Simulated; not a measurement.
Fractional charge and spin in the 6s shell of californium: the spin-up occupation runs from 0 to 1 and the spin-down occupation from 0 to 1; the fullest corner is Cf3+, [Xe] 4f14 5d10 5f(up 4.5, down 4.5) 6p6 6s(up 1, down 1). Method: scalar-relativistic Kohn-Sham, r2SCAN, spin-polarised, spherical densities, finite nucleus; meta-GGA in the generalised Kohn-Sham scheme; Fermi nuclear charge, rms radius of each element as measured or else 0.836 A^(1/3) + 0.57 fm; computed with a radial shooting solver on a logarithmic mesh with Libxc functionals. Energy (eV) minus the two flat planes that join the four corners (they meet along the diagonal where the two added fractions sum to one electron); zero is where a piecewise linear energy would lie.

down \ up,0,0.5,1
0,0.000,-1.826,0.000
0.5,-1.826,0.400,-1.742
1,0.000,-1.742,0.000

Corners above the fullest one (they belong to Cf4+ and the next ion): (up 1, down 0) 92.675 eV, (up 0, down 1) 92.675 eV, (up 0, down 0) 201.23 eV. With half an added electron in each spin the energy lies 0.400 eV from the planes, and with half an added electron in spin up alone -1.826 eV. The planes are only a guide here: the flat-plane condition holds for ground states with one frontier orbital, while this shell lies below other occupied shells, so the corners above the fullest one are inner-hole states and not the ground states of those ions.

Time and hardware: 6 timed runs behind this took 0.24 to 0.3 s of wall time each (median 0.28 s), on one thread (processor not recorded).
